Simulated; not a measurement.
CH8S2Si2, SMILES `[SiH3][SiH2]SCS`. The species carries charge 0 and has multiplicity 1.

Cartesian coordinates in Å:
```
Si 0.9440 1.3405 -1.3184
Si 0.0709 1.1700 0.8535
S -1.6549 -0.0895 1.0499
C -0.8777 -1.7203 0.9220
S 0.1539 -2.0084 -0.5304
H -0.0758 0.9239 -2.3162
H 1.2979 2.7645 -1.5898
H 2.1708 0.5194 -1.4796
H -0.4403 2.4924 1.3041
H 1.1161 0.7013 1.8076
H -0.2207 -1.8902 1.7764
H -1.6867 -2.4488 0.9646
H -0.7975 -1.7548 -1.4437
```

Question: List the harmonic frequencies (cm⁻¹, unscaled) at PBE0-D4/def2-TZVP. (Best estimate.)

Answer: Computed: 41, 84, 133, 145, 168, 261, 330, 383, 409, 512, 526, 564, 658, 710, 755, 764, 793, 873, 912, 931, 945, 969, 1179, 1242, 1441, 2190, 2196, 2219, 2224, 2238, 2707, 3086, 3148.

Question: Is this a minimum?

Answer: Yes, all 33 modes are real.

Question: Give the ideal-gas thermochemistry at 298.15 K and 1 bar (rigid rotor, harmonic oscillator; point group C1, symmetry number 1).

Answer: Zero-point energy 213.8 kJ/mol; H(298) − E = 240.6 kJ/mol; entropy 400.0 J/(mol·K), of which translation 170.5, rotation 121.6, vibration 107.9; G(298) − E = 121.3 kJ/mol. Modes under 100 cm⁻¹ are hindered rotations or soft bends, so the harmonic entropy is rough.

Question: And at 400, 500, 600, 800 and 1000 K?

Answer: 
```json
{"T (K)": "400", "H − E (kJ/mol)": "256.5", "S (J/mol/K)": "445.9", "G − E (kJ/mol)": "78.2"}
{"T (K)": "500", "H − E (kJ/mol)": "274.6", "S (J/mol/K)": "486.2", "G − E (kJ/mol)": "31.5"}
{"T (K)": "600", "H − E (kJ/mol)": "294.5", "S (J/mol/K)": "522.4", "G − E (kJ/mol)": "-18.9"}
{"T (K)": "800", "H − E (kJ/mol)": "338.5", "S (J/mol/K)": "585.5", "G − E (kJ/mol)": "-129.9"}
{"T (K)": "1000", "H − E (kJ/mol)": "386.7", "S (J/mol/K)": "639.2", "G − E (kJ/mol)": "-252.5"}
```

Wall times of runs on this molecule (13 atoms): PBE0-D4/def2-TZVP relaxation, 27 s; PBE0-D4/def2-TZVP vibrational analysis, 3.2 min. They ran on 4 threads of Intel Xeon Platinum 8581C. The hosts were shared, so the times are rough. The program was a development build.
